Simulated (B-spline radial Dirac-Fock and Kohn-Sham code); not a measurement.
# Th⁴⁵⁺: scattering cross sections and density moments

System: the Th⁴⁵⁺ ion in the configuration 1s2 2s2 2p6 3s2 3p6 3d10 4s2 4p6 4d9.

Input of the calculation (task.json; shells as n, l, electrons):

```json
{"items": [{
  "Z": 90,
  "q": 45,
  "cfg": [[1, 0, 2], [2, 0, 2], [2, 1, 6], [3, 0, 2], [3, 1, 6], [3, 2, 10], [4, 0, 2], [4, 1, 6], [4, 2, 9]],
  "A": 232,
  "rrms": 5.7848,
  "do": ["scatter"],
  "s": [0.0, 0.05, 0.1, 0.15, 0.2, 0.25, 0.3, 0.35, 0.4, 0.45, 0.5, 0.6, 0.7, 0.8, 0.9, 1.0, 1.1, 1.2, 1.4, 1.6, 1.8, 2.0, 2.5, 3.0, 3.5, 4.0, 5.0, 6.0],
  "pz": [0, 0.1, 0.2, 0.3, 0.4, 0.5, 0.6, 0.8, 1.0, 1.2, 1.4, 1.6, 1.8, 2.0, 2.5, 3.0, 4.0, 5.0, 7.0, 10.0, 15.0, 20.0, 30.0, 40.0, 60.0, 100.0],
  "hv_scatter": [1000, 5000, 8047.8, 10000, 17479.3, 20000, 50000, 200000]
}]}
```

Command: `python xray_run.py task.json out`

Model: relativistic Hartree-Fock (Dirac-Fock) wave functions, averaged over the configuration. Program: an atomic code on a B-spline grid.

- Sum of ⟨r⟩: 8.618 bohr
- Sum of ⟨r²⟩: 2.521 bohr²
- Sum of ⟨1/r⟩: 680.41 per bohr
- Langevin diamagnetic susceptibility: -2.00 × 10⁻⁶ cm³/mol
- Lamb shielding (α²/3)Σ⟨1/r⟩: 12080 ppm

Coherent scattering is the Thomson cross section weighted by f₀², without anomalous dispersion; incoherent scattering is Klein-Nishina weighted by S. The Lamb formula is the non-relativistic shielding expression. Electron correlation is left out. A dash stands where the photon energy is too low for the impulse approximation behind that column.

```
hν (keV)  coherent (b)  incoherent (b)  incoherent per electron (b)
       1          1344               –                            –
       5          1262               –                            –
  8.0478          1145               –                            –
      10          1058               –                            –
 17.4793         736.6           5.472                        0.122
      20         650.5           6.374                        0.142
      50         222.8           12.95                        0.288
     200         23.95           15.62                        0.347
```
